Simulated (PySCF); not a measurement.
**Computed properties of (3S)-3-methyloxolane (C₅H₁₀O), SMILES [C@H]1(COCC1)C**

C₅H₁₀O, SMILES C1[C@H](CCO1)C. Geometry: r2SCAN-D4/def2-SVP. Other conformers were not sampled. All values are computed for the isolated molecule unless a solvent is named; none is compared with measurement here.

**Structure.** All 42 harmonic modes at r2SCAN-D4/def2-SVP (PySCF) are real, so it is a minimum. With heavy atoms numbered as in [CH3:1][C@H:2]1[CH2:3][CH2:4][O:5][CH2:6]1, the shortest bond between them is O5–C6 at 1.419 Å and the longest C2–C3 at 1.532 Å.

**Vibrations.** The strongest infrared lines (harmonic, unscaled, degenerate partners summed) lie at 3066 cm⁻¹ (94 km/mol, H 91 %, C 9 %), 2952 cm⁻¹ (92 km/mol, H 94 %), 1092 cm⁻¹ (70 km/mol, C 61 %, O 22 %, H 17 %). The softest mode is at 85 cm⁻¹ and the zero-point energy is 90.3 kcal/mol.

**Electronic structure.** B3LYP/def2-TZVP (PySCF) places the frontier levels at -6.81 and 0.77 eV, a gap of 7.58 eV, and gives a dipole moment of 1.81 D and a mean polarisability of 62.9 bohr³. PBE/def2-TZVP (PySCF) at the same geometry gives -5.46 and 0.31 eV, so its gap is 1.81 eV narrower. An orbital gap is neither the optical nor the fundamental gap.

**Excitations.** TDA-CAM-B3LYP/def2-SVPD (PySCF) has S1 at 6.95 eV (178 nm, f = 0.012, weak); the most intense of the 6 singlets computed lies at 6.95 eV (f = 0.01). T1 (TDA) is at 6.82 eV, 0.13 eV under S1. TDA-PBE/def2-SVPD (PySCF) puts S1 at 5.53 eV. No vertical singlet excitation falls in the visible range (under 3.1 eV).

**NMR.** GIAO shifts at KT2/pcSseg-1 (PySCF) (non-relativistic, atoms alike by connectivity averaged): ¹³C from 18.7 to 80.7 ppm against TMS; ¹H from 1.4 to 4.3 ppm against TMS.

**Solvation.** SMD-M06-2X/def2-SVP (PySCF) gives -2.3 kcal/mol in water, -4.6 kcal/mol in diethylether, -5.2 kcal/mol in ethanol (1 M in both phases, gas-phase geometry); of these solvents ethanol holds the molecule best.
